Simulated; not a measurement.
C$_{3}$H$_{8}$ClGaSi$_{2}$ (`[SiH3][SiH2][C]1=C[CH2][Ga]1[Cl]`). Total charge 0; spin multiplicity 1.

```xyz
15

Si   -0.497    1.744   -2.180
Si   -1.206    1.158   -0.027
C    -0.074   -0.144    0.632
C    -0.326   -1.442    0.907
C     0.851   -2.260    1.398
Ga    1.786   -0.505    1.164
Cl    3.682    0.454    1.366
H    -1.301    2.866   -2.736
H    -0.621    0.574   -3.093
H     0.933    2.157   -2.144
H    -2.620    0.681   -0.070
H    -1.147    2.364    0.845
H    -1.312   -1.902    0.794
H     0.725   -2.659    2.407
H     1.125   -3.085    0.736
```

**Question.** What are the harmonic wavenumbers in cm⁻¹ at PBE0-D4/def2-TZVP (finite differences of forces, unscaled)? (Estimate.)

**Answer.** Computed: 24, 53, 75, 84, 99, 168, 203, 325, 341, 362, 365, 437, 478, 520, 584, 620, 665, 717, 770, 857, 883, 916, 924, 936, 943, 994, 1097, 1100, 1236, 1433, 1584, 2186, 2204, 2209, 2219, 2222, 3070, 3088, 3121.

**Question.** Is this a minimum?

**Answer.** Yes, all 39 modes are real.

**Question.** Give the ideal-gas thermochemistry at 298.15 K and 1 bar (rigid rotor, harmonic oscillator; point group C1, symmetry number 1).

**Answer.** Zero-point energy 239.9 kJ/mol; H(298) − E = 272.0 kJ/mol; entropy 458.3 J/(mol·K), of which translation 175.3, rotation 129.9, vibration 153.1; G(298) − E = 135.3 kJ/mol. Modes under 100 cm⁻¹ are hindered rotations or soft bends, so the harmonic entropy is rough.

Wall-clock times of runs on this molecule (15 atoms): PBE0-D4/def2-TZVP relaxation, 62 s; PBE0-D4/def2-TZVP vibrational analysis, 1.9 min. They ran on one NVIDIA H100 GPU, with 2 threads of AMD EPYC 7R13. The hosts and some GPUs were shared with other jobs. The program was a development build.
